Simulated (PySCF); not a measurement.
# Broadened absorption spectrum of C6H6F2

Compound: C6H6F2.
SMILES with atom numbers: `[F:1][C:2]1=[C:3]([F:4])[CH2:5][CH2:6][CH:7]=[CH:8]1` (hydrogens: H9, H10 on C5; H11, H12 on C6; H13 on C7; H14 on C8)

Theory: TDDFT CAM-B3LYP/def2-SVPD, vertical, gas phase, core orbitals frozen in the response in PySCF. Geometry: PBE0-D3(BJ)/def2-SVP, one conformer, isolated molecule.

Computed states:

```json
{"state": "S1", "E (eV)": "4.78", "f": "0.123"}
{"state": "S2", "E (eV)": "5.93", "f": "0.013"}
{"state": "S3", "E (eV)": "6.22", "f": "0.011"}
{"state": "S4", "E (eV)": "6.85", "f": "0.0043"}
{"state": "S5", "E (eV)": "7.17", "f": "0.026"}
{"state": "S6", "E (eV)": "7.25", "f": "0.049"}
{"state": "S7", "E (eV)": "7.45", "f": "0.0005"}
{"state": "S8", "E (eV)": "7.60", "f": "0.014"}
{"state": "S9", "E (eV)": "7.77", "f": "0.072"}
{"state": "S10", "E (eV)": "8.00", "f": "0.113"}
```

Each state is given a Gaussian of 0.3 eV full width at half maximum, with ε(max) = 2.175×10⁸ f / Δν̃ (Δν̃ the width in cm⁻¹). The cross-section is σ = 3.8235×10⁻²¹ ε cm², given in Mb (10⁻¹⁸ cm²). The width is an assumption, not a result. The curve ends short of the highest state used, and states not computed would add to its high-energy end.

Q: Give the broadened spectrum and its maxima.

A: 
(E (eV), σ (Mb)): (4.33, 0.09), (4.42, 0.82), (4.50, 3.91), (4.59, 14.24), (4.68, 31.49), (4.77, 42.28), (4.85, 36.13), (4.94, 18.89), (5.03, 6.00), (5.12, 1.16), (5.21, 0.14), (5.29, 0.01), (5.38, 0.00), (5.47, 0.01), (5.56, 0.07), (5.64, 0.33), (5.73, 1.29), (5.82, 3.07), (5.91, 4.56), (6.00, 4.69), (6.08, 4.38), (6.17, 4.38), (6.26, 3.81), (6.35, 2.25), (6.43, 0.95), (6.52, 0.28), (6.61, 0.28), (6.70, 0.75), (6.79, 1.45), (6.87, 2.22), (6.96, 4.58), (7.05, 11.15), (7.14, 20.60), (7.22, 24.88), (7.31, 20.31), (7.40, 11.87)

Maxima: 259 nm (4.78 eV), ε about 11000, made up of S1 (100%); 208 nm (5.96 eV), ε about 1300, made up of S2 (89%) and S3 (11%); 201 nm (6.16 eV), ε about 1100, made up of S2 (19%) and S3 (81%) (hardly more than a shoulder); 172 nm (7.22 eV), ε about 6500, made up of S5 (33%) and S6 (67%) (ε in L mol⁻¹ cm⁻¹; maxima over ε = 5, shares over 10%).

Q: What would ε be at 4.78 eV, the highest of these maxima, with half the width (0.15 eV)?

A: About 22100 L mol⁻¹ cm⁻¹ against 11100, a factor of about 2.00; a lone state at its own centre would give exactly 2.

Q: On this curve, what absorbance would a 10⁻⁴ mol/L sample give at 266 nm over a 1 cm path?

A: 266 nm is 4.661 eV, where ε is about 7300 L mol⁻¹ cm⁻¹, so A = ε c l ≈ 0.73 (Beer–Lambert, with the gas-phase spectrum and the assumed width).

Q: Coming from long wavelengths, where does ε first pass 100 L mol⁻¹ cm⁻¹?

A: At about 283 nm (4.39 eV), 0.39 eV below S1.

All these states lie below the vertical ionisation energy of 8.41 eV (ΔSCF).

On one thread of an Arm Neoverse N1, no GPU, shared host, this took 2.5 min wall and 1.0 GiB of memory at its peak.
